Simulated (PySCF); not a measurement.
Several orderings of computed values.

Each SMILES stands for a single optimised conformer of the isolated species, non-relativistic unless stated; the electronic structure was computed with PySCF and density fitting.

Dipoles, sizes and rotational constants follow the conformer. The torsions of the flexible species, by atom-mapped SMILES:
- `[CH:1]#[C:2][Si@H:3]([CH2:4][SiH3:5])[n:6]1[cH:7][cH:8][cH:9][cH:10]1`: C2–Si3–C4–Si5 -168°, C2–Si3–N6–C7 51°
- `[CH3:1][SiH:2]([CH3:3])[n:4]1[n:5][cH:6][c:7]([F:8])[n:9]1`: C1–Si2–N4–N5 -49°
- `[CH3:1][C:2]1=[CH:3][Si@H:4]([CH2:5][C:6]#[N:7])[CH:8]=[CH:9][SiH2:10]1`: C3–Si4–C5–C6 66°
- `[O:1]=[C:2]([SiH3:3])[O:4][Si@@H:5]([SiH3:6])[NH:7][SiH3:8]`: O1–C2–O4–Si5 -1°, C2–O4–Si5–Si6 11°, O4–Si5–N7–Si8 174°
- `[CH:1]#[C:2][SiH2:3][C:4]#[C:5][SiH2:6][C@@H:7]1[CH2:8][C@H:9]1[NH2:10]`: C5–Si6–C7–C8 -113°, H–N10–C9–C8 155°, H–N10–C9–C8 35°
- `[N:1]#[C:2][CH2:3][c:4]1[cH:5][cH:6][cH:7][cH:8][c:9]1[F:10]`: C2–C3–C4–C5 53°
- `[CH2:1]=[CH:2][C:3](=[O:4])[Si@@H:5]([F:6])[C:7]([CH3:8])([CH3:9])[CH3:10]`: C1–C2–C3–O4 -172°, C2–C3–Si5–F6 47°, C3–Si5–C7–C8 66°
- `[CH:1]#[C:2][CH2:3][C:4](=[CH2:5])[SiH2:6][NH:7][SiH2:8][C:9]#[CH:10]`: C2–C3–C4–C5 112°, C3–C4–Si6–N7 150°, C4–Si6–N7–Si8 169°, Si6–N7–Si8–C9 180°
- `[N:1]#[C:2][CH2:3][c:4]1[cH:5][cH:6][c:7]([F:8])[cH:9][cH:10]1`: C2–C3–C4–C5 89°
- `[CH3:1][C@@H:2]1[SiH2:3][CH2:4][C@@H:5]1[CH:6]([Cl:7])[Cl:8]`: C4–C5–C6–Cl7 71°
- `[SiH3:1][O:2]/[CH:3]=[C:4]/[CH:5]1[CH2:6][CH2:7]1`: Si1–O2–C3–C4 -1°, C3–C4–C5–C6 -42°

The conformers of `C=C(C)/C=C(\CCF)[SiH2]O` aren't listed.

(1) Rank by dipole moment, lowest first (PBE0/pcSseg-1 at GFN2-xTB geometries).
A. `C1=C[Si@@H](CC#N)C=C(C)[SiH2]1`
B. `[SiH3]C[Si@@H](C#C)n1cccc1`
C. `O=C([SiH3])O[Si@@H]([SiH3])N[SiH3]`
D. `N#CCC1=CC=CC=C1F`
E. `C#C[SiH2]C#C[SiH2][C@@H]1C[C@H]1N`
F. `C[SiH](C)n1nc(F)cn1`
G. `C=CC(=O)[Si@@H](F)C(C)(C)C`

(2) Rank by HOMO–LUMO gap, highest first (PBE0/pcSseg-1 at GFN2-xTB geometries).
A. `C=CC(=O)[Si@@H](F)C(C)(C)C`
B. `C#C[SiH2]C#C[SiH2][C@@H]1C[C@H]1N`
C. `C[SiH](C)n1ncc(F)n1`
D. `C=C(C)/C=C(\CCF)[SiH2]O`
E. `N#CCc1ccc(F)cc1`
F. `C#CCC(=C)[SiH2]N[SiH2]C#C`
G. `C[C@@H]1[SiH2]C[C@@H]1C(Cl)Cl`

(3) By how much do the two ends of that ranking differ?

(4) Rank by smallest rotational constant, lowest first (GFN2-xTB).
A. `[SiH3]O/C=[C]/C1CC1` [radical]
B. `C#C[Si@H](C[SiH3])n1cccc1`
C. `c1ccc(CC#N)c(c1)F`
D. `c1c(CC#N)ccc(F)c1`
E. `C#C[SiH2]C#C[SiH2][C@@H]1C[C@H]1N`
F. `CC1=C[Si@H](CC#N)C=C[SiH2]1`

(5) Rank by HOMO energy, highest first (PBE0/pcSseg-1 at GFN2-xTB geometries).
A. `CC1=C[Si@H](CC#N)C=C[SiH2]1`
B. `C#C[Si@H](C[SiH3])n1cccc1`
C. `C=CC(=O)[Si@@H](F)C(C)(C)C`
D. `O=C([SiH3])O[Si@@H]([SiH3])N[SiH3]`
E. `N#CCc1ccc(F)cc1`

## Answers

(1) E (1.15 D), G (1.59 D), B (1.95 D), F (2.17 D), C (2.59 D), D (3.84 D), A (4.45 D).

(2) G (7.86 eV), C (7.30 eV), F (6.84 eV), E (6.60 eV), D (6.06 eV), B (5.92 eV), A (4.87 eV).

(3) By 2.99 eV, between `C[C@@H]1[SiH2]C[C@@H]1C(Cl)Cl` and `C=CC(=O)[Si@@H](F)C(C)(C)C`.

(4) E (0.281 GHz), F (0.485 GHz), B (0.545 GHz), D (0.680 GHz), C (0.772 GHz), A (0.856 GHz).

(5) B (-6.18 eV), C (-7.05 eV), D (-7.39 eV), E (-7.56 eV), A (-7.86 eV).

Timing: 12 timed runs behind this (inputs of 16 to 23 atoms) needed 35 s to 2.8 min of wall time each (median 62 s), on one thread of various Arm Neoverse and Intel Xeon processors (where recorded). Some hosts were shared, so the times are rough.
